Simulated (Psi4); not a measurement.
A dimer, ClF ··· H2Se (SMILES FCl and [SeH2]); the first 2 atoms form monomer A.

```
5

F      0.8205     0.0000     0.0000
Cl    -0.8205     0.0000     0.0000
Se    -3.3684     0.2494     0.3395
H     -3.3619     1.6132    -0.2102
H     -4.6355    -0.0548    -0.3418
```

**Question.** What interaction energy does SAPT0/jun-cc-pVDZ, frozen core (Psi4) give, and which attractive term is the largest?

**Answer.** Total 22.16 kJ/mol: electrostatics -86.32, exchange 202.29, induction -68.06, dispersion -25.74. The most attractive term is electrostatics.
